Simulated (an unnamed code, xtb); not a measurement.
## Ranking isomers of C3H5F3OS

3 gas-phase structures of C3H5F3OS, from a drawn sample of its isomers (lower ones may exist). Each was relaxed with GFN2-xTB; where two conformers were screened, the lower at r2SCAN-D4/def2-SVP//GFN2-xTB is listed:

A. `CSCOC(F)(F)F`, a singlet
B. `C[S@](=O)CC(F)(F)F`, a singlet
C. `FC(F)(F)OCCS`, a singlet

Problem. Estimate their order in r2SCAN-D4/def2-SVP//GFN2-xTB energy at these geometries, lowest first.

Solution. Calculated order at r2SCAN-D4/def2-SVP//GFN2-xTB: C (0.0), A (4.8), B (36.3) kcal/mol.

Energies above the lowest of each column, in kcal/mol; the last columns are at r2SCAN-D4/def2-SVP geometries and were run for some of them only (a dash: not run or not comparable):

```json
{"structure": "C", "GFN2-xTB": "0.0", "HF/STO-3G": "4.4", "r2SCAN-D4/def2-SVP//GFN2-xTB": "0.0", "r2SCAN-D4/def2-SVP": "0.0", "CCSD(T)/def2-SVP + ΔMP2/def2-TZVPP": "0.0"}
{"structure": "A", "GFN2-xTB": "4.0", "HF/STO-3G": "0.0", "r2SCAN-D4/def2-SVP//GFN2-xTB": "4.8", "r2SCAN-D4/def2-SVP": "4.4", "CCSD(T)/def2-SVP + ΔMP2/def2-TZVPP": "3.7"}
{"structure": "B", "GFN2-xTB": "20.7", "HF/STO-3G": "119.4", "r2SCAN-D4/def2-SVP//GFN2-xTB": "36.3", "r2SCAN-D4/def2-SVP": "–", "CCSD(T)/def2-SVP + ΔMP2/def2-TZVPP": "–"}
```

CCSD(T)/def2-SVP + ΔMP2/def2-TZVPP puts C lowest of those it was run on; HF/STO-3G picks A. Some further structures that were screened fall inside this span and aren't listed. Flexible structures stand in one conformer each, not always the lowest. Frequencies (GFN2-xTB) were run for A, C alone. ΔMP2 is the change of the MP2 energy from the smaller to the larger basis.

Programs: unnamed code, xtb 6.7.1.

Wall-clock times with 13 atoms in the input: unnamed code (11 runs), 0.2 to 93 s each. They ran on 4 threads of Arm Neoverse V1. The hosts were shared with other jobs. The unnamed code was a development build.
